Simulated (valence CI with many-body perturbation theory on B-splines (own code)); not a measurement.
E1 line list for Mt XXVIII

Computed by valence CI with perturbative core correlation (CI+MBPT): four valence electrons over a frozen Dirac-Fock core [Xe] 4f14 5d10, a basis of 8 s, 8 p, 9 d, 9 f, 6 g, 3 h, 2 i functions for each j, with the one-electron correlation potential Σ1, the two-electron term Σ2, the three-electron term Σ3, Breit, model QED; selected CI, second order for the rest, scaled by the run's own slope (own B-spline code, finite nucleus).

The last digits are not significant, and no measured levels were compared; by estimate large intervals hold to a few tenths of a per cent, small ones and those within an open d or f shell to about a per cent. Core correlation moves these levels by up to 19000 cm⁻¹, and in measured spectra 5 to 20 % of such shifts remained as error; rates that hang on mixing are uncertain with them. The start configuration was taken from a lighter ion of the sequence.

Lines 101 to 150 of 197 in falling wavelength, among levels below 15.471 eV, chosen from the strongest by gf and those to the six lowest levels. Wavelengths and rates use the calculated energies. Electric multipoles are in the length gauge, E1 and E2 with the static RPA response of the core. Weak lines are less certain than strong ones. Lines between different terms over intervals too small for the method are left out, as are lines whose strength nearly cancels. Where a level lies close to another of its J and parity, the split of strength between their lines is uncertain. The highest levels of a list are the least certain.

Levels are named by their leading jj configuration (3d3/2^4 stands for four electrons in 3d with j = 3/2), which in mixed levels can hold well under half, so a name can repeat and another be missing. Letters in brackets count levels of one name in rising energy.

| λ vac (nm) | Upper | Lower | A (s⁻¹) | log gf | Branch % |
| --- | --- | --- | --- | --- | --- |
| 245.8 | (5f5/2^2 5f7/2 6s) J=1 [c] | (5f5/2^3 5f7/2) J=1 [a] | 1.04e+04 | -4.55 | 4.8 |
| 240.9 | (5f5/2^3 5f7/2) J=4 [c] | (5f5/2^2 5f7/2 6s) J=5 [b] | 8.49e+03 | -4.18 | 26.4 |
| 240.8 | (5f5/2^3 5f7/2) J=2 [a] | (5f5/2^3 6s) J=2 [a] | 8.04e+02 | -5.46 | 9.7 |
| 239.5 | (5f5/2^2 5f7/2^2) J=5 | (5f5/2^2 5f7/2 6s) J=4 [b] | 8.75e+02 | -5.08 | 4.7 |
| 235.2 | (5f5/2^2 5f7/2 6s) J=1 [c] | (5f5/2^4) J=0 | 9.29e+03 | -4.64 | 4.3 |
| 233.5 | (5f5/2^2 5f7/2 6s) J=2 [a] | (5f5/2^4) J=2 | 1.63e+01 | -7.18 | 1.1 |
| 231.8 | (5f5/2^3 5f7/2) J=4 [b] | (5f5/2^2 5f7/2 6s) J=5 [a] | 1.13e+03 | -5.08 | 3.7 |
| 231.7 | (5f5/2^3 5f7/2) J=3 [b] | (5f5/2^3 6s) J=2 [a] | 1.64e+03 | -5.04 | 34.6 |
| 229.0 | (5f5/2 5f7/2 6s^2) J=2 | (5f5/2^2 5f7/2 6s) J=3 [a] | 1.42e+03 | -5.25 | 2.1 |
| 228.7 | (5f5/2^2 5f7/2 6s) J=4 [b] | (5f5/2^2 6s^2) J=4 | 1.25e+03 | -5.05 | 3.3 |
| 228.6 | (5f5/2^2 5f7/2 6s) J=3 [a] | (5f5/2^4) J=2 | 1.51e+02 | -6.08 | 1.7 |
| 224.3 | (5f5/2 5f7/2 6s^2) J=2 | (5f5/2^2 5f7/2 6s) J=2 [a] | 4.45e+03 | -4.78 | 6.6 |
| 221.5 | (5f5/2^2 5f7/2^2) J=8 | (5f5/2^2 5f7/2 6s) J=7 [a] | 4.22e+02 | -5.28 | 11.8 |
| 215.4 | (5f5/2^3 5f7/2) J=2 [a] | (5f5/2^3 6s) J=1 | 5.94e+03 | -4.69 | 71.4 |
| 213.9 | (5f5/2 5f7/2^2 6s) J=7 | (5f5/2^3 5f7/2) J=6 [a] | 1.34e+03 | -4.86 | 19.6 |
| 212.8 | (5f5/2^3 5f7/2) J=4 [c] | (5f5/2^2 5f7/2 6s) J=4 [a] | 2.40e+03 | -4.83 | 7.5 |
| 210.7 | (5f5/2^2 5f7/2 6s) J=6 [c] | (5f5/2^3 5f7/2) J=5 [a] | 2.21e+03 | -4.72 | 71.1 |
| 209.7 | (5f5/2^2 5f7/2 6s) J=5 [c] | (5f5/2^3 5f7/2) J=5 [a] | 1.09e+03 | -5.10 | 5.1 |
| 209.6 | (5f5/2^2 5f7/2 6s) J=5 [a] | (5f5/2^4) J=4 | 2.41e+02 | -5.76 | 6.5 |
| 207.9 | (5f5/2^3 5f7/2) J=5 [c] | (5f5/2^2 5f7/2 6s) J=5 [b] | 3.32e+03 | -4.63 | 16.3 |
| 207.9 | (5f5/2 5f7/2^2 6s) J=6 | (5f5/2^3 5f7/2) J=7 | 2.51e+03 | -4.67 | 28.3 |
| 207.1 | (5f5/2^3 5f7/2) J=2 [b] | (5f5/2^3 6s) J=2 [a] | 1.02e+03 | -5.48 | 35.4 |
| 206.0 | (5f5/2^2 5f7/2 6s) J=3 [d] | (5f5/2^2 6s^2) J=2 | 3.33e+03 | -4.83 | 14.3 |
| 201.8 | (5f5/2^2 5f7/2^2) J=6 | (5f5/2^2 5f7/2 6s) J=5 [a] | 1.13e+03 | -5.05 | 14.6 |
| 195.2 | (5f5/2^3 5f7/2) J=5 [a] | (5f5/2^3 6s) J=4 | 3.26e-01 | -8.69 | 0.0 |
| 194.1 | (5f5/2^2 5f7/2^2) J=5 | (5f5/2^2 5f7/2 6s) J=5 [b] | 3.17e+03 | -4.71 | 16.9 |
| 191.4 | (5f5/2^2 5f7/2^2) J=2 | (5f5/2^2 5f7/2 6s) J=3 [a] | 2.33e+03 | -5.19 | 8.5 |
| 190.4 | (5f5/2^3 5f7/2) J=4 [a] | (5f5/2^3 6s) J=5 | 1.27e+02 | -6.21 | 3.5 |
| 188.1 | (5f5/2^2 5f7/2^2) J=2 | (5f5/2^2 5f7/2 6s) J=2 [a] | 2.20e+03 | -5.23 | 8.0 |
| 188.1 | (5f5/2^3 5f7/2) J=2 [b] | (5f5/2^3 6s) J=1 | 1.06e+03 | -5.55 | 36.7 |
| 187.2 | (5f5/2^2 5f7/2 6s) J=1 [c] | (5f5/2^2 6s^2) J=2 | 1.42e+04 | -4.65 | 6.6 |
| 186.7 | (5f5/2^3 5f7/2) J=5 [c] | (5f5/2^2 5f7/2 6s) J=4 [a] | 4.85e+03 | -4.56 | 23.8 |
| 185.6 | (5f5/2^2 5f7/2 6s) J=1 [a] | (5f5/2^4) J=2 | 7.84e+03 | -4.92 | 70.1 |
| 185.2 | (5f5/2^2 5f7/2^2) J=4 | (5f5/2^2 5f7/2 6s) J=4 [a] | 1.31e+03 | -5.22 | 4.8 |
| 184.3 | (5f5/2^3 5f7/2) J=6 [b] | (5f5/2^2 5f7/2 6s) J=5 [a] | 1.11e+04 | -4.13 | 38.0 |
| 179.9 | (5f5/2^3 5f7/2) J=3 [c] | (5f5/2^2 5f7/2 6s) J=4 [a] | 8.37e+03 | -4.55 | 19.5 |
| 179.5 | (5f5/2^2 5f7/2 6s) J=2 [b] | (5f5/2^4) J=2 | 1.59e+04 | -4.41 | 85.2 |
| 176.0 | (5f5/2^3 5f7/2) J=6 [a] | (5f5/2^3 6s) J=5 | 6.79e+01 | -6.39 | 29.8 |
| 174.6 | (5f5/2^3 5f7/2) J=6 [b] | (5f5/2^2 5f7/2 6s) J=6 [a] | 6.98e+03 | -4.38 | 23.9 |
| 173.5 | (5f5/2 5f7/2 6s^2) J=3 | (5f5/2^3 6s) J=2 [b] | 1.86e+03 | -5.23 | 14.5 |
| 172.7 | (5f5/2^2 5f7/2 6s) J=3 [b] | (5f5/2^4) J=2 | 5.26e+03 | -4.78 | 15.8 |
| 172.1 | (5f5/2^3 5f7/2) J=4 [c] | (5f5/2^2 5f7/2 6s) J=5 [a] | 5.05e+03 | -4.69 | 15.7 |
| 170.0 | (5f5/2^2 5f7/2 6s) J=4 [a] | (5f5/2^4) J=4 | 2.96e+03 | -4.94 | 55.0 |
| 167.2 | (5f5/2^2 5f7/2 6s) J=5 [c] | (5f5/2^2 6s^2) J=4 | 6.30e+03 | -4.54 | 29.7 |
| 159.4 | (5f5/2^2 5f7/2 6s) J=3 [a] | (5f5/2^4) J=4 | 7.41e+03 | -4.70 | 83.6 |
| 155.9 | (5f5/2^3 5f7/2) J=4 [a] | (5f5/2^3 6s) J=4 | 8.91e+02 | -5.53 | 24.8 |
| 155.8 | (5f5/2^2 5f7/2 6s) J=3 [c] | (5f5/2^4) J=2 | 3.59e+03 | -5.04 | 11.6 |
| 155.5 | (5f5/2^2 5f7/2 6s) J=5 [b] | (5f5/2^4) J=4 | 2.16e+03 | -5.07 | 42.5 |
| 153.2 | (5f5/2^3 5f7/2) J=4 [c] | (5f5/2^3 6s) J=3 | 2.80e+03 | -5.05 | 8.7 |
| 147.8 | (5f5/2 5f7/2 6s^2) J=3 | (5f5/2^3 6s) J=2 [a] | 4.85e+03 | -4.95 | 37.9 |

(1) How does gf follow from A for the line at 153.2 nm?

Results:

(1) gf = 1.4992 × (2J+1)_upper × A / σ², with σ = 65264 cm⁻¹ and 2J+1 = 9: gf = 8.87e-06.

Cost: the calculation behind this took 7 min (wall time) on one thread of Intel Xeon at 2.3 GHz. The host was shared with other jobs, which can slow a run.
